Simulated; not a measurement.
Several starts with the same atoms were relaxed. C3H6O, drawn as CCC=O. Multiplicity 1 throughout.

Each start was first relaxed at a cheaper level, as named. Atoms are numbered as in the pre-relaxed start A:

```xyz
10

C     -0.8195    -0.8126    -0.2521
C      0.4340     0.0258    -0.3769
C      0.6156     1.0306     0.7195
O     -0.1428     1.1901     1.6361
H     -0.8220    -1.3711     0.6850
H     -1.7103    -0.1827    -0.2544
H     -0.8961    -1.5223    -1.0773
H      1.3420    -0.5919    -0.3924
H      0.4639     0.5825    -1.3232
H      1.5351     1.6515     0.6358
```
Charge 0, spin multiplicity 1.

Level of theory: frozen-core MP2/def2-TZVP, restricted.

```
                                                                                              start                                                                                         first stationary point  final structure  point group; torsions C1-C2-C3-O4, H5-C1-C2-C3 (°)  ΔE (kcal/mol)
-  ------------------------------------------------------------------------------------------------  -------------------------------------------------------------------------------------------------------------  ---------------  --------------------------------------------------  -------------
A  torsions set: C1-C2-C3-O4 = 0 deg, H5-C1-C2-C3 = -60 deg; pre-relaxed with PBE0-D3(BJ)/def2-TZVP                                                                                                        minimum       same bonds                                          Cs; 0, -60            0.0
B                      flat 2D drawing with 0.05 A of noise; pre-relaxed with PBE0-D3(BJ)/def2-TZVP                                                                                                        minimum       same bonds                                       C1; -119, -57            1.0
C                       force-field geometry of the drawing; pre-relaxed with PBE0-D3(BJ)/def2-TZVP  first-order saddle (Cs; mode on H; against the end: another conformation, C–C–C–O torsions 180° against 119°)       same bonds                                         C1; 119, 57            1.0
```

A symmetric start tends to keep its symmetry and may stop on a saddle point; such points were followed down their imaginary modes. ΔE is the electronic energy of the final structure above the lowest one found. Bonds are judged by distance (1.2 times the sum of covalent radii, 1.32 for bridging hydrogen, 1.5 where pieces are held stiffly; atoms across a flat four-ring of two O, N, S or halogen bridges, and doubly bridged s-block atoms, are not joined). A few starts can't show that the lowest structure is among them.
